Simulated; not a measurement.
Total energies of CH5InOSi.

| atom | x (Å) | y (Å) | z (Å) |
| --- | --- | --- | --- |
| O1 | -1.136 | -1.116 | 1.104 |
| Si2 | -0.283 | -0.551 | -0.198 |
| C3 | 0.591 | 1.007 | 0.176 |
| In4 | 1.780 | 1.880 | -1.543 |
| H5 | -1.622 | -1.934 | 0.982 |
| H6 | 0.695 | -1.596 | -0.638 |
| H7 | -0.115 | 1.792 | 0.474 |
| H8 | 1.309 | 0.868 | 0.994 |
| H9 | -1.220 | -0.351 | -1.350 |

The species carries charge 0 and has multiplicity 1. Correlated methods include outer-core shells of In, which these sets cover unevenly. In: def2 effective core potential. The bonds changed during the relaxation, so this is another structure than the one it started from. The geometry is a stationary point of PBE0-D4/def2-TZVP. It is one conformer, not always the lowest. Basis def2-TZVPP.

RPA on PBE orbitals: Hartree–Fock energy of these orbitals -593.84776 Eh, correlation -1.27456 Eh (frozen core).

```
             functional  energy without D4 (Eh)  D4 term (kJ/mol)
            LDA (SPW92)              -593.66816                 –
                    PBE              -595.78959             -21.7
                 revPBE              -596.02973             -58.7
                   BLYP              -595.99883             -46.9
                 r2SCAN              -596.05830              -5.0
                 B97M-V              -595.98324                 –
                   PBE0              -595.82319             -18.5
                  B3LYP              -596.17483             -35.5
                r2SCANh              -596.03688              -5.4
                r2SCAN0              -596.00589              -6.1
HSE06 (plane-wave form)              -595.80946             -17.5
                  BHLYP              -595.93870             -30.9
              CAM-B3LYP              -596.01496             -19.1
                LC-ωPBE              -595.93633                 –
                ωB97X-V              -595.96965                 –
                ωB97M-V              -595.95559                 –
                 B2PLYP              -595.65982                 –
               PBE-QIDH              -595.51772                 –
```

B3LYP takes the VWN-RPA correlation (the form of Gaussian; ORCA's B3LYP/G). HSE06 is the plane-wave form, built on full-range PBE exchange. The double hybrids freeze the cores in their second-order part.

LC-ωPBE has ω = 0.4 bohr⁻¹.

Wall-clock times of runs on this molecule (9 atoms): LC-wPBE/def2-TZVPP single point, 2.4 s; PBE0-D4/def2-TZVPP single point, 2.6 s; wB97X-V/def2-TZVPP single point, 7 s; wB97M-V/def2-TZVPP single point, 10 s; PBE0-D4/def2-TZVP relaxation, 25 s; PBE0-D4/def2-TZVP vibrational analysis, 1.8 min. They ran on 4 threads (processor not recorded). The program was a development build.
